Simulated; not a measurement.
Values are calculated unless marked as measured or tabulated.
All-electron atom: Pm2+ in [Kr] 4d10 4f6 5s2 5p5 (not the ground configuration). Level of theory: Dirac Kohn-Sham, XLYP, spin-unpolarised, spherical densities, point nucleus; open shells fill j = l - 1/2 first (a radial shooting solver on a logarithmic mesh with Libxc functionals).

Spin-orbit splittings of the eigenvalues, e(l+1/2) - e(l-1/2), with zeta = 2 splitting/(2l+1) and mean radii in bohr:

| shell | occ. | splitting (eV) | zeta (eV) | <r> j=l-1/2 | <r> j=l+1/2 |
|---|---|---|---|---|---|
| 2p | 6 | 560.6 | 373.7 | 0.08243 | 0.08895 |
| 3p | 6 | 112.7 | 75.15 | 0.2498 | 0.2624 |
| 3d | 10 | 24.44 | 9.776 | 0.2338 | 0.2378 |
| 4p | 6 | 24.50 | 16.34 | 0.6092 | 0.6382 |
| 4d | 10 | 4.332 | 1.733 | 0.6857 | 0.6962 |
| 4f | 6 | 0.4327 | 0.1236 | 1.111 | 1.134 |
| 5p | 5 | 3.214 | 2.142 | 1.638 | 1.730 |

Cost: the calculation behind this took 0.24 s (wall time) on one thread of Arm Neoverse N1. The host was shared with other jobs, which can slow a run.
